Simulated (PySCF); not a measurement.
B2(mu-H)2(H)4 (B₂H₆), SMILES B.B (of the two monomers; the molecule is their bridged dimer), neutral, multiplicity 1. Atoms are numbered in the order given.

```xyz
8

B      0.0000     0.0000     0.8735
B      0.0000     0.0000    -0.8735
H      0.9821     0.0000     0.0000
H      0.0000     1.0401     1.4532
H      0.0000    -1.0401     1.4532
H     -0.9821     0.0000     0.0000
H      0.0000     1.0401    -1.4532
H      0.0000    -1.0401    -1.4532
```
Charge 0, spin multiplicity 1.

Coordinates come from a PBE0-D3(BJ)/def2-TZVP optimisation. The isomer is the one that the SMILES or the coordinates give; other isomers of the formula were not compared.

Calculation: B3LYP/def2-TZVPD (PySCF).

Mulliken values depend strongly on the basis, most of all with diffuse functions as here. Atomic charges (e):

| atom | meta-Löwdin | Mulliken |
|---|---|---|
| B1 | -0.21 | -0.03 |
| B2 | -0.21 | -0.03 |
| H3 | 0.16 | 0.12 |
| H4 | 0.02 | -0.05 |
| H5 | 0.02 | -0.05 |
| H6 | 0.16 | 0.12 |
| H7 | 0.02 | -0.05 |
| H8 | 0.02 | -0.05 |
